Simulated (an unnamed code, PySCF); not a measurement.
Al(F)3(SH2) (AlF3H2S), SMILES S.[F][Al]([F])[F] (of its parts, which are bonded in the computed structure), neutral, multiplicity 1.

Geometry: B3LYP-D3(BJ)/def2-SVP.

Vertical ionisation energy (IE) and electron affinity (EA) in eV. Rows of orbital energies are one-electron estimates. Where ΔSCF, EOM or ADC give a negative EA the extra electron is unbound and the value depends on the basis.

```
level                                                                        IE     EA
------------------------------------------------------------------------  -----  -----
−ε(HOMO), −ε(LUMO), r2SCAN/def2-TZVP (PySCF)                                [?]    [?]
ΔSCF, CAM-B3LYP/def2-SVPD (unnamed code), final states of multiplicity 2 and 2  12.61  -0.36
```

**Question.** What belongs in the gaps? (The exact figures need the calculation; the answer reports its results.)

**Answer.** 
- −ε(HOMO), −ε(LUMO), r2SCAN/def2-TZVP (PySCF), IE: 8.83
- −ε(HOMO), −ε(LUMO), r2SCAN/def2-TZVP (PySCF), EA: 1.87

**Question.** What vertical singlet–triplet gap does ΔSCF give with CAM-B3LYP/def2-SVPD (unnamed code)? (Estimate from the structure and the level; the computed values follow.)

**Answer.** 6.88 eV (triplet above singlet where positive).
